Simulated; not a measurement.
# Molecular dynamics of ClFH$_{6}$Si$_{2}$

The input (input.yaml):

```yaml
crystal:
  periodic: [false, false, false]
  atoms:
    - { symbol: Si, position_ang: [-0.701041, 0.627807, -0.195448] }
    - { symbol: F, position_ang: [0.746582, 2.018332, -0.018628] }
    - { symbol: H, position_ang: [-1.770664, 0.57775, -1.231058] }
    - { symbol: H, position_ang: [-1.303224, 1.483724, 0.878628] }
    - { symbol: Si, position_ang: [0.086611, -1.375499, 0.706008] }
    - { symbol: H, position_ang: [1.212997, 1.634708, -0.838292] }
    - { symbol: Cl, position_ang: [0.916986, 0.394265, -2.001591] }
    - { symbol: H, position_ang: [0.027087, -2.448277, -0.327299] }
    - { symbol: H, position_ang: [-0.716337, -1.772935, 1.903953] }
    - { symbol: H, position_ang: [1.501106, -1.139875, 1.123826] }
basis:
  gaussian: { orbitals: def2-SVP }
hamiltonian:
  xc: pbe0
  dispersion: d4
md:
  timestep: 0.5
  n_steps: 200
  ensemble: nve
  temperature: 100.0
  initial_velocities: maxwell_boltzmann
  seed: 6068
```

Command:

```bash
$ dft run input.yaml --threads 2 --pin off --max-ram 3072MiB --backend cpu --events-out ev --progress --plain --runs-dir out
```

It starts at the highest image of a converged band, a first-order saddle point between two minima.

Output, in part (step lines, the closing report, with atoms numbered from 0):

```
md step     0: t =     0.00 fs  T =   100.0 K  F+E_penalty+E_count = -31068.12965053 eV  E_kin = 0.103408 eV  conserved = -31068.02624253 eV  (23 SCF iters)
md step     1: t =     0.50 fs  T =    98.3 K  F+E_penalty+E_count = -31068.12781795 eV  E_kin = 0.101599 eV  conserved = -31068.02621892 eV  (26 SCF iters)
md step     2: t =     1.00 fs  T =    93.4 K  F+E_penalty+E_count = -31068.12274656 eV  E_kin = 0.096576 eV  conserved = -31068.02617106 eV  (26 SCF iters)
md step     3: t =     1.50 fs  T =    86.1 K  F+E_penalty+E_count = -31068.11516692 eV  E_kin = 0.089059 eV  conserved = -31068.02610815 eV  (26 SCF iters)
md step     4: t =     2.00 fs  T =    77.4 K  F+E_penalty+E_count = -31068.10605805 eV  E_kin = 0.080017 eV  conserved = -31068.02604118 eV  (24 SCF iters)
md step     5: t =     2.50 fs  T =    68.2 K  F+E_penalty+E_count = -31068.09648451 eV  E_kin = 0.070507 eV  conserved = -31068.02597788 eV  (24 SCF iters)
md step     6: t =     3.00 fs  T =    59.5 K  F+E_penalty+E_count = -31068.08744783 eV  E_kin = 0.061520 eV  conserved = -31068.02592749 eV  (24 SCF iters)
md step     7: t =     3.50 fs  T =    52.1 K  F+E_penalty+E_count = -31068.07975003 eV  E_kin = 0.053854 eV  conserved = -31068.02589558 eV  (24 SCF iters)
[... lines left out ...]
Total energy: -31069.10969451 eV, -1141.7687218744 hartree
Atom 0 at    -0.860941     0.831181     0.382756 Å, force     1.124440     1.458732    -0.356577 eV/Å
Atom 1 at     0.350703     1.998656     0.039109 Å, force    -1.474940    -1.425161     0.396937 eV/Å
Atom 2 at    -1.802605     0.726050    -0.783111 Å, force     0.090760     0.214337     0.121059 eV/Å
Atom 3 at    -1.615755     1.377015     1.576827 Å, force     0.246253    -0.203805    -0.263229 eV/Å
Atom 4 at     0.049972    -1.319162     0.614871 Å, force     0.148608     0.232578     0.344350 eV/Å
Atom 5 at     1.909869     1.271555    -2.212434 Å, force     0.624010     1.220257     0.317897 eV/Å
Atom 6 at     1.280488     0.208719    -2.391468 Å, force    -0.661881    -1.254219    -0.285861 eV/Å
Atom 7 at    -0.121081    -1.976372    -0.691169 Å, force     0.038793    -0.238917    -0.317422 eV/Å
Atom 8 at    -0.745839    -2.080327     1.618589 Å, force    -0.092720    -0.034962     0.113392 eV/Å
Atom 9 at     1.479887    -1.322681     1.053591 Å, force    -0.043321     0.031160    -0.070546 eV/Å
Dipole moment:    -0.004386    -0.044099     0.020474 e Å
```

The steps, from the saved trajectory:

```
time (fs)  T (K)  potential energy less start (eV)  conserved less start (meV/atom)
        0    100                             0.000                             0.00
        3     59                             0.042                             0.03
        6     41                             0.062                             0.03
        9     38                             0.065                             0.02
       12     44                             0.058                             0.03
       15     83                             0.018                             0.00
       18     48                             0.054                             0.03
       21     39                             0.063                             0.02
       24     38                             0.065                             0.02
       27     53                             0.049                             0.03
       30     95                             0.005                             0.01
       33     74                             0.028                             0.03
       36     63                             0.039                             0.02
       39     58                             0.043                             0.03
       42     71                             0.030                             0.03
       45    117                            -0.018                             0.01
       48    118                            -0.019                             0.03
       51    128                            -0.029                             0.03
       54    183                            -0.086                             0.03
       57    283                            -0.189                             0.02
       60    373                            -0.282                            -0.04
       63    390                            -0.299                             0.08
       66    636                            -0.555                            -0.08
       69    648                            -0.566                             0.04
       72    806                            -0.731                            -0.03
       75    800                            -0.723                             0.06
       78    945                            -0.875                            -0.18
       81    859                            -0.784                             0.09
       84   1073                            -1.007                            -0.14
       87    995                            -0.924                             0.16
       90   1146                            -1.083                            -0.14
       93    980                            -0.909                             0.09
       96   1092                            -1.028                            -0.19
       99    966                            -0.895                             0.06
```

All steps were run. The conserved energy stayed within 0.2 meV per atom of its start (net change -0.16 meV per atom), so the integration is sound. The kinetic energy rose, since the run started high on the potential surface and went downhill. It ends in pieces (ClH + FH5Si2), so much of that is their flight and rotation, not heat. A run of 0.1 ps of so small a system gives no equilibrium averages. The orbitals stay closed-shell, which can raise the energy where a bond breaks towards radicals; this wasn't checked here.

Between its relaxed ends the band would form Si1–Cl7, F2–H6 and break Si1–F2, H6–Cl7. These pairs go: Si1–Cl7 2.44 → 3.56 Å, F2–H6 1.02 → 2.83 Å, Si1–F2 2.02 → 1.72 Å, H6–Cl7 1.73 → 1.25 Å. In the last frame they stand as before the step (other bonds may differ from the relaxed reactants and products). These pairs come and go: their bonding changes 7 times, last at 66 of 100 fs, so the outcome isn't settled. It ends as ClH + FH5Si2. Pairs count as bonded within 1.25 times the sum of covalent radii (0.12 Å more for H–H).

Last frame:

```xyz
10
Properties=species:S:1:pos:R:3
Si -0.861 0.831 0.383
F 0.351 1.999 0.039
H -1.803 0.726 -0.783
H -1.616 1.377 1.577
Si 0.050 -1.319 0.615
H 1.910 1.272 -2.212
Cl 1.280 0.209 -2.392
H -0.121 -1.976 -0.691
H -0.746 -2.080 1.619
H 1.480 -1.323 1.054
```

The run took 8.5 min on 2 threads of Intel(R) Xeon(R) Platinum 8488C (Sapphire Rapids), with other jobs on the host, peak memory 0.23 GiB.
